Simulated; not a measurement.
Results of a calculation; reference values are marked as such.
Correlation energies from several functionals, in hartree. Species: Li [He] 2s1; Lr+ [Rn] 5f14 7s2; Ag [Kr] 4d10 5s1. Code: a radial shooting solver on a logarithmic mesh with Libxc functionals. Model: non-relativistic Kohn-Sham, exchange-only B88, spin-polarised, spherical densities, point nucleus. Every spin shell is full or empty, so the densities are truly spherical. Functionals are evaluated on that one density, not self-consistently.

| functional | Li | Lr+ | Ag |
|---|---|---|---|
| PW92 | -0.15059 | -11.047 | -4.4387 |
| PZ | -0.14996 | -11.062 | -4.4362 |
| Chachiyo | -0.14743 | -10.937 | -4.3785 |
| PBE | -0.050770 | -6.6537 | -2.4696 |
| LYP | -0.053684 | -5.6804 | -2.3632 |
| P86 | -0.052066 | -7.4496 | -2.7989 |
| PW91 | -0.056910 | -7.1160 | -2.6676 |
| OP (B88) | -0.061847 | -5.5950 | -2.2924 |
| TPSS | -0.048994 | -6.6511 | -2.4705 |
| revTPSS | -0.052029 | -6.6994 | -2.5015 |
| SCAN | -0.045870 | -6.7291 | -2.4741 |
| r2SCAN | -0.045914 | -6.7336 | -2.4881 |
| Tao-Mo | -0.034404 | -6.5356 | -2.3833 |

Cost: 3 timed runs behind this took 0.13 to 0.52 s of wall time each, on one thread (processor not recorded).
